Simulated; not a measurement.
Basis-set extrapolation for C3H9NSi, SMILES `C/C=N\[SiH2]C` (PBE0-D4/def2-TZVP geometry, frozen core). Multiplicity 1, RHF reference.

```csv
,def2-TZVPP,def2-QZVPP
HF,-462.317295,-462.334752
MP2 correlation,-0.838492,-0.894137
CCSD(T) correlation,-0.928868,not run
```

Energies in hartree. Use E(X) = E(∞) + A·exp(−7.88·√X) for Hartree–Fock and E(X) = E(∞) + B·X^(−2.97) for correlation, with X = 3 and 4, and add CCSD(T) minus MP2 of the smaller set to the MP2 limit.

Task: What is the CCSD(T) energy at the basis-set limit?

Result: HF limit: -462.334752 + (-0.017457) × 0.13774 = -462.33716. MP2 limit: -0.894137 + (-0.055645) × 0.74074 = -0.93536. Higher-order term: -0.928868 − (-0.838492) = -0.09038. Total: -463.36290 hartree, 73.3 kcal/mol below CCSD(T)/def2-TZVPP.

Wall-clock times of runs on this molecule (14 atoms): PBE0-D4/def2-TZVPP single point, 3.6 s; CCSD(T)/def2-TZVPP single point, 5.1 min. They ran on 4 threads of Arm Neoverse V1. The hosts were shared with other jobs. The program was a development build.
